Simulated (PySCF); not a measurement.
C2H7ClSi2. Atoms are numbered in the order given.

```xyz
12

Cl     2.2930     0.0015    -0.5250
Si     0.4848    -0.1109     0.4891
C     -0.7543    -1.4292    -0.1011
C     -2.0488    -0.6442     0.2396
Si    -1.4085     1.1501    -0.0133
H      0.8003    -0.2329     1.9444
H     -0.6907    -2.4377     0.3363
H     -0.6447    -1.5327    -1.1941
H     -2.9288    -0.9465    -0.3497
H     -2.3116    -0.7730     1.3035
H     -1.4723     1.5565    -1.4509
H     -1.9834     2.2318     0.8424
```

Geometry optimised at PBE0-D3(BJ)/def2-SVP. The structure was generated by enumeration; whether it is a known compound was not checked.

Level of theory: PBE/def2-TZVP run with PySCF.

ESP charges are fitted to the potential on shells at 1.4 to 2.0 van der Waals radii. Atomic charges (e):

```tsv
atom	IAO	Löwdin	Mulliken	meta-Löwdin	ESP fit
Cl1	-0.30	0.21	-0.23	-0.28	-0.13
Si2	0.62	-0.11	0.28	0.53	0.07
C3	-0.54	-0.39	-0.28	-0.44	-0.17
C4	-0.52	-0.39	-0.29	-0.42	-0.28
Si5	0.40	0.19	0.07	0.30	0.17
H6	-0.10	-0.02	-0.02	-0.08	0.00
H7	0.16	0.13	0.12	0.13	0.09
H8	0.16	0.15	0.12	0.13	0.11
H9	0.16	0.13	0.13	0.13	0.10
H10	0.15	0.15	0.13	0.12	0.13
H11	-0.09	-0.02	-0.01	-0.06	-0.03
H12	-0.09	-0.03	-0.02	-0.06	-0.05
```

### Question
Give the Mayer and Wiberg (Löwdin basis) orders of the bonds. (The exact figures need the calculation; the answer reports its results.)

### Answer

| bond | Mayer | Wiberg |
|---|---|---|
| Cl1–Si2 | 1.14 | 1.83 |
| Si2–C3 | 0.97 | 1.11 |
| C3–C4 | 0.96 | 1.24 |
| Si2–Si5 | 0.96 | 1.06 |
| C4–Si5 | 0.97 | 1.11 |
| Si2–H6 | 0.90 | 0.90 |
| C3–H7 | 0.93 | 0.87 |
| C3–H8 | 0.93 | 0.84 |
| C4–H9 | 0.93 | 0.86 |
| C4–H10 | 0.94 | 0.85 |
| Si5–H11 | 0.93 | 0.92 |
| Si5–H12 | 0.93 | 0.94 |
